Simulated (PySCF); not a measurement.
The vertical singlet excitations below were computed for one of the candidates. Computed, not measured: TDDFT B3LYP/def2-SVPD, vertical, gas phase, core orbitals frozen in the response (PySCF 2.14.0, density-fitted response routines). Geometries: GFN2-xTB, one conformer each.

| state | E (eV) | f | main configurations (H = HOMO, L = LUMO) |
| --- | --- | --- | --- |
| S1 | 5.94 | 0.044 | H→L (96%) |
| S2 | 6.17 | 0.024 | H-1→L (81%), H→L+1 (16%) |
| S3 | 6.25 | 0.031 | H→L+1 (80%), H-1→L (15%) |
| S4 | 6.43 | 0.065 | H→L+2 (90%) |
| S5 | 6.51 | 0.046 | H-1→L+1 (79%), H-1→L+2 (10%) |
| S6 | 6.63 | 0.014 | H→L+3 (93%) |
| S7 | 6.74 | 0.022 | H→L+4 (92%) |
| S8 | 6.82 | 0.010 | H-1→L+2 (84%), H-1→L+1 (10%) |

Triplets computed (Tamm–Dancoff): 5.08, 5.46, 5.47 eV.

Orbital energies (eV): HOMO-3 -9.29, HOMO-2 -8.78, HOMO-1 -7.42, HOMO -7.14, LUMO -0.36, LUMO+1 -0.09, LUMO+2 0.10.

Question: Which structure fits?
A. `Fc1ccpcc1`
B. `CP(CP)CC#N`
C. `[pH]1[pH]p2[pH]p1[pH]2`
D. `C(#N)CPCCP`

Answer: B. Its S1, at 5.94 eV, is the highest among the candidates; the nearest of the others has S1 at 5.20 eV. S1 is HOMO→LUMO (96%). Löwdin shares by element: HOMO phosphorus 59% or more, carbon 29% or more; LUMO phosphorus 39%, hydrogen 9% or more, carbon 8% or more (atoms not listed hold the other 43%). At the same level the other candidates give, for their lowest levels:
- `Fc1ccpcc1`: 4.75 eV (f 0.017); 5.12 eV (f 0.016); 5.13 eV (f 0.131); 5.26 eV (f 0.000); 6.12 eV (f 0.235); T1 3.25 eV; HOMO -6.94, LUMO -1.70 eV
- `N#CCPCCP`: 5.20 eV (f 0.269); 5.50 eV (f 0.026); 5.96 eV (f 0.058); 6.04 eV (f 0.024); 6.41 eV (f 0.008); T1 4.21 eV; HOMO -6.49, LUMO -0.69 eV
- `[pH]1[pH]p2[pH]p1[pH]2`: 3.75 eV (f 0.004); 3.85 eV (f 0.000); 3.92 eV (f 0.000); 4.22 eV (f 0.005); 4.22 eV (f 0.004); T1 3.24 eV; HOMO -6.54, LUMO -1.90 eV

Conformer computed: `[CH3:1][P:2]([CH2:3][PH2:4])[CH2:5][C:6]#[N:7]`: C1–P2–C3–P4 74°, C1–P2–C5–C6 166°, H–P4–C3–P2 70°, H–P4–C3–P2 163°.

Time and hardware: 4 timed runs behind this (TDDFT B3LYP/def2-SVPD; inputs of 10 to 16 atoms) needed 36 s to 1.8 min of wall time each, on one thread of Arm Neoverse N1 or Arm Neoverse V1 (where recorded). Some hosts were shared, so the times are rough.
